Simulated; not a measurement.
Input:

Input:
```yaml
crystal:
  periodic: [false, false, false]
  atoms:
    - {symbol: W, position_ang: [0.09768715, -0.08947022, 0.10273409]}
    - {symbol: O, position_ang: [0.65987391, 0.61631571, -1.35584027]}
    - {symbol: O, position_ang: [-1.56348005, 0.21128385, 0.40554995]}
basis:
  gaussian:
    orbitals: def2-TZVP
hamiltonian:
  xc: {name: SVWN5}
magnetization: {spin_polarized: true, initial_magnetization: 2}
relax: {f_tol: 0.003, max_steps: 100}
```

Question: Predict the final energy.

Answer: -216.46634 Eh (SVWN5/def2-TZVP). The basis has 102 functions.

This is an excited triplet: at this geometry the singlet lies 0.23 eV lower at RI-MP2/CBS(def2-TZVPPD,def2-QZVPPD)+[CCSD(T)-MP2]/def2-TZVPPD.
